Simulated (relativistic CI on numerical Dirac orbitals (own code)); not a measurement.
# What each ingredient does to the levels of Fm⁴²⁺

Base calculation: Dirac-Coulomb-Breit CI, orbitals from a KLI potential per configuration, QED by a radiative potential, unscaled Slater integrals.

CI space (outside the closed core [Ar] 3d10): 4s²4p⁶4d¹⁰4f¹², 4s²4p⁶4d⁹4f¹³, 4s²4p⁶4d¹⁰4f¹¹5s, 4s²4p⁶4d⁸4f¹⁴, 4s²4p⁶4d¹⁰4f¹⁰5s², 4s²4p⁶4d¹⁰4f¹¹5p, 4s²4p⁵4d¹⁰4f¹³, 4s²4p⁶4d¹⁰4f¹⁰5s5p, 4s²4p⁶4d⁹4f¹²5s, 4s²4p⁴4d¹⁰4f¹⁴, 4s4p⁶4d¹⁰4f¹³, 4s²4p⁶4d⁸4f¹³5s, 4s²4p⁶4d¹⁰4f¹¹5f, 4s²4p⁶4d¹⁰4f¹¹6p, 4p⁶4d¹⁰4f¹⁴, 4s4p⁶4d⁹4f¹⁴. Levels of other configurations are missing.

Variants: (1) P86 correlation estimate; (2) QED terms removed; (3) non-relativistic limit. Shifts of the energy above 4s²4p⁶4d¹⁰4f¹² ³H6, in cm⁻¹, for the lowest level and the first level of each name with at least 55 % of one term (blank where a level changes its place among those of its configuration and J or its character, or is not in the variant):

| Level | Base | Δ(1) | Δ(2) | Δ(3) |
| --- | --- | --- | --- | --- |
| 4s²4p⁶4d¹⁰4f¹² ³H6 | 0 | 0 | 0 | 0 |
| 4s²4p⁶4d¹⁰4f¹² ³F4 | 14069 | +1 | +12 |  |
| 4s²4p⁶4d¹⁰4f¹² ³H5 | 152025 | 0 | -527 | -152024 |
| 4s²4p⁶4d¹⁰4f¹² ³P0 | 153405 | +3 | -24 | -53869 |
| 4s²4p⁶4d¹⁰4f¹² ³F3 | 174402 | 0 | -526 | -153710 |
| 4s²4p⁶4d¹⁰4f¹² ³P2 | 222265 | +1 | -532 |  |
| 4s²4p⁶4d¹⁰4f¹² ¹I6 | 236340 | +1 | -516 | -140048 |
| 4s²4p⁶4d¹⁰4f¹² ³P1 | 255147 | +2 | -526 | -155611 |
| 4s²4p⁶4d¹⁰4f¹² ³H4 | 319072 | 0 | -1062 |  |
| 4s²4p⁶4d¹⁰4f¹² ¹S0 | 480875 | +3 | -1026 | -256161 |
| 4s²4p⁶4d¹⁰4f¹¹5s ⁵I°8 | 2388691 | +12555 | -13079 | +1844175 |
| 4s²4p⁶4d¹⁰4f¹¹5s ³I°7 | 2408769 | +12555 | -13075 |  |
| 4s²4p⁶4d¹⁰4f¹¹5s ³D°3 | 2510339 | +12557 | -13090 |  |
| 4s²4p⁶4d¹⁰4f¹¹5s ⁵I°7 | 2542474 | +12555 | -13603 |  |
| 4s²4p⁶4d¹⁰4f¹¹5s ³K°8 | 2603065 | +12555 | -13584 | +1714797 |
| 4s²4p⁶4d¹⁰4f¹¹5s ³P°0 | 2638306 | +12556 | -13598 | +1693288 |
| 4s²4p⁶4d¹⁰4f¹¹5s ⁵D°4 | 2659854 | +12557 | -13620 |  |
| 4s²4p⁶4d¹⁰4f¹¹5s ³L°9 | 2659897 | +12555 | -13596 | +1709848 |

At this charge energies of transitions that change n are usually good to better than 1 %, and those within a shell (Δn = 0) to a few per cent.

Ionisation energy from the two ground configurations alone: base 2053.19 eV; P86 correlation estimate 2055.52 eV. The NIST ASD value (theoretical) is 1940 eV. The gap of more than 2 % comes from missing correlation, or from a tabulated value that is itself an estimate.

LS names give the leading component of a level, which can be under half, so a name can repeat, a term be missing and a line seem to break the LS rules.

Run times: 4 timed runs behind this took 2.6 to 3.4 s of wall time each, on one thread (processor not recorded).
